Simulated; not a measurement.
Reactions of `CB[SiH](O)[SiH3]`.

Computed with an electronic-structure code on PBE0-D4/def2-TZVP structures; ΔE is electronic, products minus reactants. CBS: MP2 limit from def2 TZ/QZ plus the TZ coupled-cluster correction, frozen cores. This one scheme is used for every species, atoms too. Open shells (•) are unrestricted, without spin–orbit coupling. Spin–orbit coupling would lower the free atoms: a little for B, C, O, Si. Bonds to Se are less sure, by a few kJ/mol each and by 10 to 20 or more in all where they break to atoms, as the def2 sets lack core-valence functions. Scalar relativity is left out up to krypton. Each species was taken in one conformer, which may not be the lowest. Close contacts that the SMILES don't draw, and that count in the energies: S···B 2.13 Å in `CB[SiH](O)S`.

(1) Order these by ΔE at CCSD(T)/CBS, lowest first. (Estimate.)
A. `CB[SiH](O)[SiH3]` + `[NH2][Al]([F])[SH]` → `C[S][Al]([NH2])[F]` + `B[SiH](O)[SiH3]`
B. `CB[SiH](O)[SiH3]` + H₂Se → `O[SiH]([SiH3])[SeH]` + `BC`
C. `CB[SiH](O)[SiH3]` → `CB[SiH3]` + `O[SiH]`
D. `CB[SiH](O)[SiH3]` → B• + C• + 9 H• + O• + 2 Si•
E. `CB[SiH](O)[SiH3]` + HCl → `CB[SiH]([SiH3])Cl` + H₂O
F. `CB[SiH](O)[SiH3]` + `NCS` → `CBSCN` + `O[SiH2][SiH3]`
G. `CB[SiH](O)[SiH3]` + PH₃ → `O[SiH]([SiH3])P` + `BC`
H. `CB[SiH](O)[SiH3]` + H₂S → `CB[SiH](O)S` + SiH₄

Largest T1 diagnostic: 0.016, for `O[SiH]`.

Answers

(1) F (-1.39 eV), B (-0.96 eV), H (-0.69 eV), G (-0.45 eV), E (-0.27 eV), A (+0.73 eV), C (+1.85 eV), D (+49.57 eV).

Wall times of runs on species here (2 to 14 atoms): PBE0-D4/def2-TZVP vibrational analysis (13 runs), 0.8 s to 2.7 min each; PBE0-D4/def2-TZVP relaxation (20 runs), 0.6 to 54 s each. They ran on 2 to 4 threads of various AMD EPYC and Arm Neoverse processors (where recorded). Some hosts were shared with other jobs. The program was a development build.
